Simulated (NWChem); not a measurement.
|  | SMILES | formula | geometry optimised at |
|---|---|---|---|
| A | CC1=CCO1 | C4H6O | PBE0/def2-SVP |
| B | O=C1CC[C@@H]1F | C4H5FO | B3LYP/6-31G* (spherical d) |
| C | F[Si](F)(S)S | SiH2S2F2 | PBE0/def2-SVP |
| D | C(C#CC)=C | C5H6 | PBE0/def2-SVP |

### Question
Rank by dipole moment, lowest first, as NWChem gives it at PBE0/def2-SVP. Flexible species stand in one conformer each, which need not be the lowest.

### Answer
D (0.67 D), A (1.03 D), C (2.38 D), B (3.47 D)
